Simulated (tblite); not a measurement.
Problem. Write Cartesian coordinates for InChI=1S/C7H11O/c1-6-4-2-3-5-7(6)8/h4,7H,2-3,5H2,1H3/t7-/m1/s1 as optimised with GFN2-xTB. (Doublet state.)

Solution. 
```
atom  x, y, z in Å
C1     2.465    0.286   -0.210
C2     0.984    0.219   -0.077
C3     0.166    1.270   -0.050
C4    -1.320    1.223    0.048
C5    -1.870   -0.184   -0.155
C6    -1.006   -1.189    0.596
C7     0.388   -1.209   -0.047
O8     0.421   -1.407   -1.357
H9     2.794    1.314   -0.347
H10    2.944   -0.131    0.676
H11    2.782   -0.303   -1.069
H12    0.604    2.261   -0.014
H13   -1.753    1.906   -0.688
H14   -1.604    1.606    1.036
H15   -2.909   -0.235    0.173
H16   -1.824   -0.443   -1.215
H17   -0.916   -0.925    1.651
H18   -1.433   -2.190    0.516
H19    1.079   -1.860    0.527
```

Orientation and origin are arbitrary. Atoms count from 1 in this order. C3 (carbon bonded to 2 C and H) is planar (angles 126.0°, 118.3° and 115.5°, sum 359.8°, 0.03 Å off the plane of its three neighbours). C2 (carbon bonded to 3 C) is planar (angles 125.3°, 119.4° and 115.2°, sum 359.9°, 0.03 Å off the plane of its three neighbours). Of the pairs four or more bonds apart, O8···H16 is among the closest relative to their van der Waals radii: 2.45 Å, 90 % of the sum of Bondi's values. The 6-membered ring C2–C3–C4–C5–C6–C7 has internal angles of 108.5° to 126.0°; it is puckered, 0.22 Å rms from its mean plane, widest ring torsion 66°.

Bonds between heavy atoms (Å): C1–C2 1.489, C2=C3 1.332, C3–C4 1.490, C4–C5 1.524, C5–C6 1.523, C6–C7 1.536, C7–O8 1.325, C2–C7 1.547.

The geometry is computed with GFN2-xTB (gas phase). This method treats the open shell by occupation alone, without spin polarisation.

Point group: C1 (no symmetry element, even within 0.4 Å). Its GFN2-xTB frequencies are all real (lowest 89 cm⁻¹). Torsions: C2–C3–C4–C5 -11°, C3–C4–C5–C6 43°, C4–C5–C6–C7 -66°, C5–C6–C7–O8 -53°.

One conformer stands for the species.

Wall-clock times with 19 atoms in the input: GFN2-xTB geometry optimisation, 0.57 s; GFN2-xTB harmonic vibrations run, 0.75 s. They ran on one thread of AMD EPYC 7B13. The times give a sense of scale, and aren't a controlled comparison. The hosts were shared with other jobs.
